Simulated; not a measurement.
Reaction (ligand exchange at the Si–C bond): `O[SiH](F)C[SiH3]` + H₂Se → `O[SiH](F)[SeH]` + `C[SiH3]`

Gas-phase electronic energies from the program, PBE0-D4/def2-TZVP geometries. CCSD(T)/CBS adds triple-zeta CCSD(T) − MP2 to the extrapolated MP2 energy (def2 sets, frozen cores). This one scheme is used for every species. For Se outer-core shells are correlated without core-valence functions, which leaves a few kJ/mol of doubt a bond. Scalar relativity is left out up to krypton. One conformer a species, not always the lowest.

```json
{"species": "`O[SiH](F)C[SiH3]`", "SCS-MP2/def2-TZVPP energy (Eh)": "-795.28580"}
{"species": "H₂Se", "SCS-MP2/def2-TZVPP energy (Eh)": "-2401.28007"}
{"species": "`O[SiH](F)[SeH]`", "SCS-MP2/def2-TZVPP energy (Eh)": "-2865.93087"}
{"species": "`C[SiH3]`", "SCS-MP2/def2-TZVPP energy (Eh)": "-330.65577"}
```

Work out ΔE.

ΔE = (-2865.93087) + (-330.65577) − (-795.28580) − (-2401.28007) = -0.02077 Eh = -13.0 kcal/mol. CCSD(T)/CBS gives -13.3 kcal/mol.

Largest T1 diagnostic among the species: 0.011.

Wall times of runs on species here (3 to 12 atoms): PBE0-D4/def2-TZVPP single point (4 runs), 0.56 to 5.5 s each; PBE0-D4/def2-TZVP vibrational analysis (3 runs), 4.5 to 67 s each. They ran on 2 to 4 threads of various AMD EPYC, Arm Neoverse and Intel Xeon processors. The hosts were shared, so the times are rough. The program was a development build.
